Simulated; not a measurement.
All-electron atom: Ta II in [Xe] 4f14 5d4 (not the ground configuration). All-electron calculation, scalar-relativistic Kohn-Sham, BLYP, spin-unpolarised, spherical densities, finite nucleus; Fermi nuclear charge, rms radius 5.3507 fm. Program: a radial shooting solver on a logarithmic mesh with Libxc functionals.

Local quantities along the radius. ELF = 1/(1 + alpha^2) is the electron localisation function; alpha = (tau - tau_W)/tau_unif compares the Pauli kinetic energy density with that of the uniform gas. tau is taken from the large components.

```
   r/bohr * ELF (the largest magnitude, 0.999, reaches the edge; | marks zero)
 0.001077 |                                                      *
 0.001449 |                                                      *
 0.001947 |                                                      *
 0.002618 |                                                      *
  0.00352 |                                                      *
 0.004733 |                                                      *
 0.006363 |                                                      *
 0.008555 |                                                     *
   0.0115 |                                                   *
  0.01546 |                                          *
  0.02079 |                         *
  0.02795 |                 *
  0.03788 |                           *
  0.05093 |                                       *
  0.06848 |                                    *
  0.09207 |                    *
   0.1238 |                        *
   0.1664 |                                      *
   0.2238 |                             *
   0.3008 |              *
   0.4045 |                                   *
   0.5438 |                                    *
   0.7311 |                    *
   0.9829 |                     *
    1.332 |                               *
    1.791 |                      *
    2.408 |        *
    3.237 |   *
    4.353 |*
    5.852 *
    7.868 *
```

On this mesh the ELF has minima near r = 0.028, 0.11, 0.30, 0.85 bohr, which separate the shells, and maxima near 0.059 (0.74), 0.17 (0.72), 0.47 (0.71), 1.3 (0.59).

Timing: the calculation behind this took 0.15 s of wall time on one thread of Arm Neoverse V2. The host was shared with other jobs.
